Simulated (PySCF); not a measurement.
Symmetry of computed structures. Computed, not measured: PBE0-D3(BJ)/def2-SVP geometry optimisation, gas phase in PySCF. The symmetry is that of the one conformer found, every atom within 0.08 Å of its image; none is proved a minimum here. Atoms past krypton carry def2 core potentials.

What symmetry has `[H]/[N:9]=[CH:8]\[c:7]1[nH:6][n:5][c:4](/[CH:3]=[N:2]/[CH3:1])[n:10]1` with N2–C3–C4–N5 0°, N6–C7–C8–N9 180°, H–C1–N2–C3 0° (nearest H)?

Cs; near-prolate asymmetric top; symmetry number 1; 2 operations, which sort the 17 atoms into 16 sets; dipole 1.27 D, in the ab plane, which is the mirror; A, B, C = 4614, 634.0, 559.3 MHz.

Point group, rotor type and polarity of `[O:1]=[C:2]([F:3])[c:4]1[cH:5][cH:6][c:7]([I:8])[cH:9][cH:10]1` with O1–C2–C4–C5 179°?

Cs; near-prolate asymmetric top; symmetry number 1; 2 operations, which sort the 14 atoms into 14 sets; dipole 2.55 D, in the ab plane, which is the mirror; A, B, C = 3834, 279.0, 260.1 MHz; heavy atoms equivalent by symmetry: none.

`[CH3:1][O:2][P@@:3]1(=[O:4])[O:5][CH2:6][C@@H:7]([CH3:8])[O:9]1` with C1–O2–P3–O4 5°, O2–P3–O5–C6 118°, P3–O5–C6–C7 -28°, O5–C6–C7–C8 -86°, C6–C7–O9–P3 -29°: symmetry, top, dipole?

C1; asymmetric top; symmetry number 1; this conformer is chiral (no improper operation); dipole 3.72 D.

`[H]/[N:1]=[CH:2]\[SiH2:3][Br:4]` with N1–C2–Si3–Br4 1°: symmetry, top, dipole?

Cs; asymmetric top; symmetry number 1; 2 operations, which sort the 8 atoms into 7 sets; dipole 1.86 D, in the ab plane, which is the mirror; A, B, C = 6668, 2015, 1576 MHz.

Point group, rotor type and polarity of `[Cl][Ge]([Cl])([I])[I]` (GeI2Cl2)?

C2v; asymmetric top; symmetry number 2; 4 operations, which sort the 5 atoms into 3 sets; dipole 1.00 D, along b, the twofold axis; A, B, C = 788.2, 393.4, 334.5 MHz.

Point group, rotor type and polarity of `[CH2:1]=[N:2][SiH2:3][Br:4]` with C1–N2–Si3–Br4 118°?

C1; near-prolate asymmetric top; symmetry number 1; this conformer is chiral (no improper operation); dipole 2.49 D; A, B, C = 10978, 1571, 1442 MHz.

Time and hardware: 6 timed runs behind this (PBE0-D3(BJ)/def2-SVP geometry optimisation; inputs of 5 to 18 atoms) took 39 s to 6.5 min of wall time each (median 1.7 min), on one thread of various Arm Neoverse and Intel Xeon processors. The hosts were shared, so the times are rough.
